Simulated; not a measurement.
Reactions of `[GeH3][SeH]`.

Gas-phase electronic energies from the program, PBE0-D4/def2-TZVP geometries. CCSD(T)/CBS is the MP2 limit (def2-TZVPP, def2-QZVPP) plus CCSD(T) − MP2 in def2-TZVPP, frozen cores. This one scheme is used for every species. Functionals use def2-TZVPP. B3LYP here is the variant with VWN-RPA as its local correlation; programs differ in this. Open shells (•) are unrestricted, without spin–orbit coupling. Elements past krypton have def2 core potentials. For Ge, In, Se outer-core shells are correlated without core-valence functions, which leaves a few kJ/mol of doubt a bond. Scalar relativity is left out up to krypton. Each species was taken in one conformer, which may not be the lowest. Close contacts that the SMILES don't draw, and that count in the energies: Se···Al 2.74 Å in `[OH][Al]([F])[CH2][SeH]`.

```
                                                                           reaction  B3LYP-D4 (kJ/mol)  r2SCAN-D4 (kJ/mol)  HF/CBS(def2) (kJ/mol)
                               `[GeH3][SeH]` + `O=CC(F)S` → `O=C[Se][GeH3]` + `FCS`                -34                 -37                    -13
                                     `[GeH3][SeH]` + `[CH3]`• → `[GeH3][Se]`• + CH₄               -119                -106                   -113
                                         `[GeH3][SeH]` + H₂Se → `[SeH][SeH]` + GeH₄                 48                  53                     56
      `[GeH3][SeH]` + `[OH][GeH2][SiH](O)O` → `O[SiH](O)[GeH3]` + `[OH][GeH2][SeH]`                 -5                  -9                     -5
                                                    `[GeH3][SeH]` → H₂Se + `[GeH2]`                210                 240                    203
                            `[GeH3][SeH]` + `BSC(O)OC` → `C[O][GeH2][SeH]` + `BSCO`                -69                 -64                    -75
                                   `[GeH3][SeH]` + `C=CCF` → `C=C[Se][GeH3]` + `CF`                 15                  19                     29
                              `[GeH3][SeH]` + `COC#CN` → `NC#C[O][GeH3]` + `C[SeH]`                 -7                  -7                     -7
`[GeH3][SeH]` + `[OH][Al]([F])[CH2]CF` → `[OH][Al]([F])[CH2][SeH]` + `F[CH2][GeH3]`                 99                  96                    116
                `[GeH3][SeH]` + `N=[C](N)[InH2]` → `[SeH][InH2]` + `N=[C](N)[GeH3]`                -59                 -62                    -65
```

Give the CCSD(T)/CBS values in the same order. (Estimate.)

Computed: -27, -112, 56, -7, 225, -72, 15, -11, 94, -62 kJ/mol.

Largest T1 diagnostic: 0.015, for `N=[C](N)[InH2]`.

Wall times of runs on species here (3 to 13 atoms): PBE0-D4/def2-TZVPP single point (29 runs), 0.25 to 18 s each on 2 to 4 threads, plus one NVIDIA H100 GPU for one of the runs; B3LYP-D4/def2-TZVPP single point (29 runs), 0.4 to 36 s each on 2 to 4 threads, plus one NVIDIA H100 GPU for one of the runs; PBE0-D4/def2-TZVP relaxation (29 runs), 0.85 s to 1.8 min each on 2 to 4 threads, plus one NVIDIA H100 GPU for 3 of the runs; PBE0-D4/def2-TZVP vibrational analysis (22 runs), 1.7 s to 6.2 min each on 2 to 4 threads. They ran on various AMD EPYC and Arm Neoverse processors (where recorded). Some hosts and some GPUs were shared, and the program was a development build.
